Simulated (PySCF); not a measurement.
Li2, charge +1, doublet, geometry from GFN2-xTB (such geometries of metal compounds can be far from the true shape) (a state made from the parent by changing its charge; the spin is typed, not shown lowest).

The PySCF input:
```python
from pyscf import gto, scf, dft

mol = gto.M(
    atom='''
Li   -0.00000000   -0.00000000   -1.37032182
Li    0.00000000    0.00000000    1.37032182
''',
    basis='6-311g**',
    charge=1,
    spin=1,
    verbose=4,
)

mf = dft.UKS(mol)
mf.xc = 'camb3lyp'
mf.kernel()
```

What does this run give for the nuclear repulsion energy, number of basis functions, <S^2>, Mulliken (on the basis functions themselves) charges in atom order, total energy?


```json
{
 "nuclear_repulsion_energy": "1.7378 Eh",
 "number_of_basis_functions": "36",
 "<S^2>": "0.750",
 "Mulliken (on the basis functions themselves) charges in atom order": "Li1 0.50, Li2 0.50",
 "total_energy": "-14.7795 Eh"
}
```

These values belong to the state on which the SCF converged, which isn't shown to be the lowest.
